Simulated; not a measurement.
Program: an electronic-structure code.

Input file:

```yaml
crystal:
  lattice:
    - [7.53, 0.0, 0.0]
    - [-3.765, 6.521171, 0.0]
    - [0.0, 0.0, 11.0]
  atoms:
    - { symbol: B, position: [0.04131138, 0.02064548, 0.09343295] }
    - { symbol: "N", position: [0.26518532, 0.12872713, 0.05633604] }
    - { symbol: B, position: [0.05089958, 0.3714663, 0.10786236] }
    - { symbol: "N", position: [0.26220377, 0.46286281, 0.08210623] }
    - { symbol: B, position: [0.05050772, 0.69421981, 0.08320406] }
    - { symbol: "N", position: [0.28200188, 0.80765025, 0.06791904] }
    - { symbol: B, position: [0.37989812, 0.02682501, 0.06939173] }
    - { symbol: "N", position: [0.60858142, 0.13259206, 0.07954214] }
    - { symbol: B, position: [0.35699005, 0.34415243, 0.07570457] }
    - { symbol: "N", position: [0.5821162, 0.44069872, 0.08392371] }
    - { symbol: B, position: [0.39037038, 0.68394202, 0.07914634] }
    - { symbol: "N", position: [0.61252068, 0.81236214, 0.07313273] }
    - { symbol: B, position: [0.72753728, 0.03639465, 0.09665112] }
    - { symbol: "N", position: [0.95604785, 0.14840294, 0.11673812] }
    - { symbol: B, position: [0.70567946, 0.34873765, 0.08460449] }
    - { symbol: "N", position: [0.92987522, 0.46306162, 0.09475568] }
    - { symbol: B, position: [0.69866685, 0.6724347, 0.07907163] }
    - { symbol: "N", position: [0.92214791, 0.78581129, 0.07674123] }
    - { symbol: Se, position: [-0.09917829, 0.10615685, 0.3026334] }
basis:
  ecutwfc: 420.0
kpoints:
  mp_grid: { grid: [2, 2, 1] }
hamiltonian:
  xc: pbe
scf:
  occupations: { method: fermi_dirac, width: 0.02 }
  lower_state_search: "off"
  max_iter: 87
md:
  timestep: -0.5
  n_steps: 25
  ensemble: nve
  temperature: 1350.0
  initial_velocities: maxwell_boltzmann
  seed: 964572
```

Command:

```bash
$ dft run input.yaml --threads 1 --pin off --max-ram 3072MiB --backend cpu --events-out ev --progress --plain --runs-dir out
```

Does this input run?

The program refused the input.

```
Error: invalid value for `md.timestep`: must be finite and > 0; got -0.5 fs
```

The PBE dynamics run behind this (19 atoms in its input) lasted 0.03 s of wall time on one thread of Arm Neoverse V1. The host was shared with other jobs. The program was a development build.
